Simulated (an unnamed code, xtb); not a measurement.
**C4H5F3Se: 11 structures ranked**

11 gas-phase structures of C4H5F3Se, from a drawn sample of its isomers (lower ones may exist). Each was relaxed with GFN2-xTB; where two conformers were screened, the lower at r2SCAN-D4/def2-SVP is listed:

A. `FC/C(F)=C(\F)C[SeH]`, a singlet
B. `C[C@H](C=[Se])C(F)(F)F`, a singlet
C. `FC(F)C1(F)C[Se]C1`, a singlet
D. `FC(F)(F)[C@@H]1CC[Se]1`, a singlet
E. `FC(F)=C(F)CC[SeH]`, a singlet
F. `FC(F)(F)/C=C\C[SeH]`, a singlet
G. `C[C@H]([SeH])C(F)=C(F)F`, a singlet
H. `FC(F)(F)[Se]C1CC1`, a singlet
I. `C=C([Se]C)C(F)(F)F`, a singlet
J. `C=C[Se]CC(F)(F)F`, a singlet
K. `FC(F)(F)C1C[Se]C1`, a singlet

Which do you expect lowest at r2SCAN-D4/def2-SVP, and how would the others follow?

Calculated order at r2SCAN-D4/def2-SVP: D (0.0), K (2.6), B (17.1), F (26.6), I (35.8), J (38.6), C (58.2), H (75.0), E (118.1), G (124.1), A (125.5) kJ/mol. Less than 1 kcal/mol parts D and K; I and J; G and A, so the order within those pairs means little.

Energies above the lowest of each column, in kJ/mol; the last columns are at B3LYP-D3(BJ)/def2-SVP geometries and were run for some of them only (a dash: not run or not comparable):

| structure | GFN2-xTB | HF/STO-3G | r2SCAN-D4/def2-SVP | B3LYP-D3(BJ)/def2-SVP | CCSD(T)/def2-SVP + ΔMP2/def2-TZVPP |
| --- | --- | --- | --- | --- | --- |
| D | 0.0 | 4.0 | 0.0 | 1.9 | 3.0 |
| K | 0.0 | 0.0 | 2.6 | 0.0 | 0.0 |
| B | 18.9 | 114.7 | 17.1 | 13.7 | 21.4 |
| F | 47.3 | 135.3 | 26.6 | 16.9 | 32.9 |
| I | 62.5 | 117.7 | 35.8 | 29.7 | – |
| J | 70.9 | 120.8 | 38.6 | 29.4 | 34.5 |
| C | 31.8 | 54.3 | 58.2 | – | – |
| H | 51.3 | 105.2 | 75.0 | – | – |
| E | 84.6 | 154.0 | 118.1 | – | – |
| G | 83.2 | 162.9 | 124.1 | – | – |
| A | 83.5 | 182.5 | 125.5 | – | – |

CCSD(T)/def2-SVP + ΔMP2/def2-TZVPP has D and K within 1 kcal/mol of each other at the bottom, and every level picks one of them. CCSD(T)/def2-SVP + ΔMP2/def2-TZVPP orders those it was run on as K (0.0), D (3.0), B (21.4), F (32.9), J (34.5) kJ/mol. Less than 1 kcal/mol parts K and D; F and J, so the order within those pairs means little. Flexible structures stand in one conformer each, not always the lowest. Frequencies (GFN2-xTB) were run for B, D, F, J, K alone. The ΔMP2 step shifts differences by up to 24.3 kJ/mol, which makes them less sure. ΔMP2 is the change of the MP2 energy from the smaller to the larger basis.

Over these structures GFN2-xTB departs from r2SCAN-D4/def2-SVP by 23.0 kJ/mol on average once a common shift is removed. The r2SCAN-D4/def2-SVP energy: about 2.5 s on a shared host (unnamed code).

Hardware for the timed runs behind this: 4 threads of Arm Neoverse V1. The machines were shared with other jobs. The unnamed code was a development build.
